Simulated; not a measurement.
Nudged elastic band run: SiC18F2

Input:

```yaml
crystal:
  lattice:
    - [7.398, 0.0, 0.0]
    - [-3.699, 6.406856, 0.0]
    - [0.0, 0.0, 11.0]
  atoms:
    - { symbol: C, position: [-0.0028637, 0.0012609, 0.08961586] }
    - { symbol: C, position: [0.22013937, 0.12065024, 0.11567654] }
    - { symbol: C, position: [0.00342927, 0.33726936, 0.08331971] }
    - { symbol: C, position: [0.22614966, 0.4492631, 0.08257243] }
    - { symbol: C, position: [0.00366394, 0.66984989, 0.08477785] }
    - { symbol: C, position: [0.22268127, 0.77569847, 0.08923706] }
    - { symbol: C, position: [0.34208262, -0.00131924, 0.11503035] }
    - { symbol: C, position: [0.56498513, 0.11803176, 0.08916193] }
    - { symbol: C, position: [0.33946331, 0.34358458, 0.08949983] }
    - { symbol: C, position: [0.55842289, 0.44943686, 0.08482546] }
    - { symbol: C, position: [0.33600412, 0.67000514, 0.08241161] }
    - { symbol: C, position: [0.55866704, 0.782043, 0.08316724] }
    - { symbol: C, position: [0.67071064, 0.00476065, 0.08244495] }
    - { symbol: C, position: [0.89144707, 0.11460936, 0.08258208] }
    - { symbol: C, position: [0.670853, 0.33704038, 0.08479424] }
    - { symbol: C, position: [0.89268328, 0.44805422, 0.08205228] }
    - { symbol: C, position: [0.66946099, 0.67128372, 0.08198297] }
    - { symbol: C, position: [0.89128166, 0.78230635, 0.08486146] }
    - { symbol: Si, position: [0.28150532, 0.05889984, 0.26913764] }
    - { symbol: F, position: [0.10877478, -0.11594374, 0.35249408] }
    - { symbol: F, position: [0.45584434, 0.23131235, 0.35290012] }
basis:
  ecutwfc: 420.0
kpoints:
  mp_grid: { grid: [2, 2, 1] }
hamiltonian:
  xc: pbesol
  pseudopotentials: { kind: paw, paw: { folder: soft_1 } }
scf:
  occupations: { method: gaussian, width: 0.05 }
  lower_state_search: "off"
neb:
  images: 7
  f_tol: 0.05
  initial_path: idpp
  max_iterations: 27
  spring: 10.0
  final_atoms:
    - { symbol: C, position: [-0.0026462, -7.967e-05, 0.07666375] }
    - { symbol: C, position: [0.21808296, 0.11052431, 0.07692214] }
    - { symbol: C, position: [-0.00466274, 0.33298529, 0.07646571] }
    - { symbol: C, position: [0.22014564, 0.44538381, 0.0763944] }
    - { symbol: C, position: [-0.00282897, 0.66821542, 0.07670576] }
    - { symbol: C, position: [0.21825054, 0.77851763, 0.07692487] }
    - { symbol: C, position: [0.32890927, -0.00022099, 0.07782127] }
    - { symbol: C, position: [0.55394001, 0.11228437, 0.07674991] }
    - { symbol: C, position: [0.33073821, 0.33524894, 0.07645444] }
    - { symbol: C, position: [0.55173416, 0.44570011, 0.0766045] }
    - { symbol: C, position: [0.33090904, 0.6664417, 0.07641473] }
    - { symbol: C, position: [0.55155424, 0.77681925, 0.07657152] }
    - { symbol: C, position: [0.66402935, 0.00167954, 0.07662954] }
    - { symbol: C, position: [0.88499672, 0.11234167, 0.07648717] }
    - { symbol: C, position: [0.66421293, 0.33331296, 0.0766408] }
    - { symbol: C, position: [0.88483261, 0.44343935, 0.07650433] }
    - { symbol: C, position: [0.66201061, 0.66633148, 0.07662953] }
    - { symbol: C, position: [0.88682533, 0.7787323, 0.07677645] }
    - { symbol: Si, position: [0.25754937, -0.03802505, 0.34802381] }
    - { symbol: F, position: [0.4152894, -0.12902254, 0.36120813] }
    - { symbol: F, position: [0.42239919, 0.20935062, 0.36077087] }
  order_check: true
```

Launched with:

```bash
$ dft run input.yaml --threads 1 --pin off --max-ram 3072MiB --backend cpu --events-out ev --progress --plain --runs-dir out
```

Output, in part (warnings, iteration lines):

```
NEB end point (image 0): max|allowed force component| = 2.678e-2 eV/Å (the criterion of neb.relax_end_points is 1.000e-2)
NEB end point (image 8): max|allowed force component| = 1.574e-2 eV/Å (the criterion of neb.relax_end_points is 1.000e-2)
NEB iter   1: max|band force component| = 2.288e0 eV/Å  barrier→ = 0.3493 eV  barrier← = 1.9709 eV  Δτ_max = 0.2000 Å  (128 SCF iters)
NEB iter   2: max|band force component| = 1.611e0 eV/Å  barrier→ = 0.1047 eV  barrier← = 1.7263 eV  Δτ_max = 0.2000 Å  (75 SCF iters)
NEB iter   3: max|band force component| = 2.116e0 eV/Å  barrier→ = 0.0514 eV  barrier← = 1.6730 eV  Δτ_max = 0.1054 Å  (79 SCF iters)
NEB iter   4: max|band force component| = 4.274e0 eV/Å  barrier→ = 0.0429 eV  barrier← = 1.6645 eV  Δτ_max = 0.0511 Å  (71 SCF iters)
NEB iter   5: max|band force component| = 8.733e-1 eV/Å  barrier→ = 0.0387 eV  barrier← = 1.6604 eV  Δτ_max = 0.1022 Å  (66 SCF iters)
NEB iter   6: max|band force component| = 4.525e-1 eV/Å  barrier→ = 0.0352 eV  barrier← = 1.6569 eV  CI = image 1  Δτ_max = 0.2000 Å  (62 SCF iters)
NEB iter   7: max|band force component| = 3.954e-1 eV/Å  barrier→ = 0.0372 eV  barrier← = 1.6589 eV  CI = image 1  Δτ_max = 0.2000 Å  (56 SCF iters)
NEB iter   8: max|band force component| = 9.273e-1 eV/Å  barrier→ = 0.0408 eV  barrier← = 1.6624 eV  CI = image 1  Δτ_max = 0.1019 Å  (55 SCF iters)
[... lines left out ...]
NEB iter  20: max|band force component| = 3.063e-1 eV/Å  barrier→ = 0.0481 eV  barrier← = 1.6697 eV  CI = image 1  Δτ_max = 0.0324 Å  (45 SCF iters)
```

The run converged. Beside the main top the profile has a ripple of under 15 meV (maxima at images 1, 6), which may be a very shallow well or noise. By the program's own check the climbing image is of a kind that is not told: the force calls were inconclusive, a negative curvature could not be distinguished from the path's own, the only one lies far off the path, or fixed occupations may fill a level only in part (lowest curvatures found: -0.96 and 0.29 eV/Å²). Limits of this set-up: coarse k mesh, slab without dipole correction, PAW files made for another functional.

Final band (atoms are numbered from 1 in the order of the input):

```json
{"image": "0", "path coordinate (Å)": "0.00", "energy (eV)": "0.000", "C2–Si19 (Å)": "1.86", "C7–Si19 (Å)": "1.86"}
{"image": "1", "path coordinate (Å)": "0.62", "energy (eV)": "0.048", "C2–Si19 (Å)": "1.90", "C7–Si19 (Å)": "1.93"}
{"image": "2", "path coordinate (Å)": "1.24", "energy (eV)": "-1.067", "C2–Si19 (Å)": "2.34", "C7–Si19 (Å)": "2.57"}
{"image": "3", "path coordinate (Å)": "1.87", "energy (eV)": "-1.604", "C2–Si19 (Å)": "2.95", "C7–Si19 (Å)": "3.21"}
{"image": "4", "path coordinate (Å)": "2.50", "energy (eV)": "-1.612", "C2–Si19 (Å)": "3.01", "C7–Si19 (Å)": "3.40"}
{"image": "5", "path coordinate (Å)": "3.13", "energy (eV)": "-1.606", "C2–Si19 (Å)": "3.07", "C7–Si19 (Å)": "3.33"}
{"image": "6", "path coordinate (Å)": "3.76", "energy (eV)": "-1.601", "C2–Si19 (Å)": "3.13", "C7–Si19 (Å)": "3.23"}
{"image": "7", "path coordinate (Å)": "4.39", "energy (eV)": "-1.610", "C2–Si19 (Å)": "3.17", "C7–Si19 (Å)": "3.10"}
{"image": "8", "path coordinate (Å)": "5.01", "energy (eV)": "-1.622", "C2–Si19 (Å)": "3.24", "C7–Si19 (Å)": "3.01"}
```

Run time: 32 min on 1 thread of Arm Neoverse V1 (shared host), peak memory 1.1 GiB.
